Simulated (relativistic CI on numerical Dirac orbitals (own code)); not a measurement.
## What each ingredient does to the levels of Ts105+

Base calculation: Dirac-Coulomb-Breit CI, KLI orbitals optimised for each configuration, model QED, unscaled Slater integrals.

Configurations in the expansion (outside the closed core [Ne]): 3s², 3s3p, 3p², 3s3d, 3d², 3p3d, 3p4s, 3s4s, 3d4s, 3s4p, 3s4d, 3s4f, 3s5s, 3s5p, 4s², 3s5d. Levels of other configurations are missing.

Variants: (1) one mean potential for all configurations. Shifts of the energy above 3s² ¹S0, in eV, for the lowest level and the first level of each name with at least 55 % of one term (blank where a level changes its place among those of its configuration and J or its character, or is not in the variant):

| Level | Base | Δ(1) |
| --- | --- | --- |
| 3s² ¹S0 | 0.00 | 0.00 |
| 3s3p ³P°0 | 262.42 | +0.29 |
| 3s3p ³P°1 | 293.55 | +0.29 |
| 3p² ³P0 | 634.55 | +0.57 |
| 3s3p ³P°2 | 4218.34 | +0.28 |
| 3s3p ¹P°1 | 4283.93 | +0.27 |
| 3p² ³P1 | 4556.29 | +0.53 |
| 3s3d ³D1 | 4597.71 | -1.08 |
| 3p3d ³F°2 | 4875.10 | -0.81 |
| 3s3d ³D3 | 5271.86 | -1.07 |
| 3s3d ¹D2 | 5303.45 | -1.07 |
| 3p² ³P2 | 8524.24 | +0.51 |
| 3p² ¹S0 | 8561.13 | +0.51 |
| 3p3d ³P°0 | 8883.12 | -0.77 |
| 3d² ³F2 | 9223.45 | -1.97 |
| 3d² ³P0 | 9275.18 | -1.95 |
| 3p3d ³F°4 | 9519.15 | -0.77 |
| 3p3d ³D°3 | 9569.33 | -0.78 |
| 3p3d ¹P°1 | 9593.33 | -0.78 |
| 3d² ³F3 | 9891.79 | -1.97 |
| 3d² ¹G4 | 9915.78 | -1.97 |
| 3d² ³P1 | 9925.19 | -1.96 |

At this charge energies of transitions that change n are usually good to better than 1 %, and those within a shell (Δn = 0) to a few per cent.

Ionisation energy from the two ground configurations alone: base 22769.8 eV.

LS names give the leading component of a level, which can be under half, so a name can repeat, a term be missing and a line seem to break the LS rules.

Timing: of two timed runs behind this, the shorter took 0.88 s of wall time and the longer 1.2 s, on one thread (processor not recorded).
